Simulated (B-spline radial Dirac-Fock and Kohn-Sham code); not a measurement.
# Scattering functions of Ac⁴⁹⁺

System: the Ac⁴⁹⁺ ion in the configuration [Kr] 4d4.

Input of the calculation (task.json; shells as n, l, electrons):

```json
{"items": [{
  "Z": 89,
  "q": 49,
  "cfg": [[1, 0, 2], [2, 0, 2], [2, 1, 6], [3, 0, 2], [3, 1, 6], [3, 2, 10], [4, 0, 2], [4, 1, 6], [4, 2, 4]],
  "A": 227,
  "rrms": 5.6697,
  "do": ["scatter"],
  "s": [0.0, 0.05, 0.1, 0.15, 0.2, 0.25, 0.3, 0.35, 0.4, 0.45, 0.5, 0.6, 0.7, 0.8, 0.9, 1.0, 1.1, 1.2, 1.4, 1.6, 1.8, 2.0, 2.5, 3.0, 3.5, 4.0, 5.0, 6.0],
  "pz": [0, 0.1, 0.2, 0.3, 0.4, 0.5, 0.6, 0.8, 1.0, 1.2, 1.4, 1.6, 1.8, 2.0, 2.5, 3.0, 4.0, 5.0, 7.0, 10.0, 15.0, 20.0, 30.0, 40.0, 60.0, 100.0],
  "hv_scatter": [1000, 2000, 5000, 8047.8, 20000, 100000, 200000, 1000000]
}]}
```

Launch: `python xray_run.py task.json out`

Method: configuration-average Dirac-Fock orbitals. Computed with a radial atomic solver. f₀ is the Fourier transform of the spherical electron density, S the Waller-Hartree incoherent function, and s = sin θ/λ. The electron scattering factor follows from the Mott-Bethe formula f_e = 0.023934 Å⁻¹·(Z − f₀)/s².

| s (Å⁻¹) | f₀ | S | f_e (Å) |
| --- | --- | --- | --- |
| 0 | 40.000 | 0.000 | – |
| 0.05 | 39.965 | 0.031 | 469.440 |
| 0.1 | 39.861 | 0.124 | 117.610 |
| 0.15 | 39.688 | 0.278 | 52.455 |
| 0.2 | 39.448 | 0.490 | 29.649 |
| 0.25 | 39.143 | 0.757 | 19.092 |
| 0.3 | 38.776 | 1.076 | 13.356 |
| 0.35 | 38.350 | 1.442 | 9.896 |
| 0.4 | 37.869 | 1.852 | 7.649 |
| 0.45 | 37.336 | 2.299 | 6.106 |
| 0.5 | 36.755 | 2.780 | 5.002 |
| 0.6 | 35.472 | 3.818 | 3.559 |
| 0.7 | 34.058 | 4.928 | 2.684 |
| 0.8 | 32.553 | 6.075 | 2.111 |
| 0.9 | 30.998 | 7.229 | 1.714 |
| 1 | 29.427 | 8.370 | 1.426 |
| 1.1 | 27.875 | 9.484 | 1.209 |
| 1.2 | 26.368 | 10.562 | 1.041 |
| 1.4 | 23.572 | 12.596 | 0.799 |
| 1.6 | 21.143 | 14.467 | 0.634 |
| 1.8 | 19.104 | 16.179 | 0.516 |
| 2 | 17.417 | 17.734 | 0.428 |
| 2.5 | 14.278 | 20.977 | 0.286 |
| 3 | 11.906 | 23.505 | 0.205 |
| 3.5 | 9.871 | 25.595 | 0.155 |
| 4 | 8.173 | 27.391 | 0.121 |
| 5 | 5.968 | 30.282 | 0.079 |
| 6 | 4.925 | 32.417 | 0.056 |

f₀ starts at the number of electrons, 40, and has fallen to half at s ≈ 1.71 Å⁻¹. The sum of ⟨r²⟩ over the electrons is 1.895 bohr². For an ion f_e diverges as s goes to zero, because of the net charge.
